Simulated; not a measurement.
Reaction (ligand exchange at the Si–C bond): `[SiH3]C(Cl)[TeH]` + `N=C=C(O)F` → `OC(F)=C=N[SiH3]` + `ClC[TeH]`

Gas-phase electronic energies from the program, PBE0-D4/def2-TZVP geometries. CBS: MP2 limit from def2 TZ/QZ plus the TZ coupled-cluster correction, frozen cores. DFT in def2-TZVPP. B3LYP here is the variant with VWN-RPA as its local correlation; programs differ in this. def2 core potentials past Kr. For Te outer-core shells are correlated without core-valence functions, which leaves a few kJ/mol of doubt a bond. Each species was taken in one conformer, which may not be the lowest.

Q: Is it downhill or uphill in electronic energy at CCSD(T)/CBS, and by how much? (Best estimate.)

A: The calculation gave: Downhill: ΔE = -43.2 kJ/mol.

Q: What do these levels give: B3LYP-D4, B2PLYP, HF/def2-TZVPP, MP2/def2-TZVPP, SCS-MP2/def2-QZVPP, HF/CBS(def2)? (Estimate.)

A: Computed: B3LYP-D4 -49.1, B2PLYP -53.9, HF/def2-TZVPP -71.9, MP2/def2-TZVPP -46.5, SCS-MP2/def2-QZVPP -50.7, HF/CBS(def2) -72.5 kJ/mol.

Largest T1 diagnostic among the species: 0.014.

From PBE to PBE0 (25 % exact exchange), in def2-TZVPP and without D4, ΔE moves by −3.8 kJ/mol. The D4 term adds +8.4 kJ/mol with B3LYP and +4.4 kJ/mol with PBE0; it sums over pairs of atoms, weighted by their polarisabilities, and B3LYP, whose exchange is more repulsive, gets the larger term.

Wall times of runs on species here (6 to 10 atoms): PBE0-D4/def2-TZVPP single point (4 runs), 2.3 to 3.4 s each; MP2/def2-QZVPP single point (4 runs), 12 to 19 s each; PBE0-D4/def2-TZVP relaxation (4 runs), 20 to 35 s each; CCSD(T)/def2-TZVPP single point (4 runs), 51 s to 3 min each. They ran on 2 to 4 threads of Arm Neoverse V1 or Arm Neoverse V2. The hosts were shared, and the program was a development build.
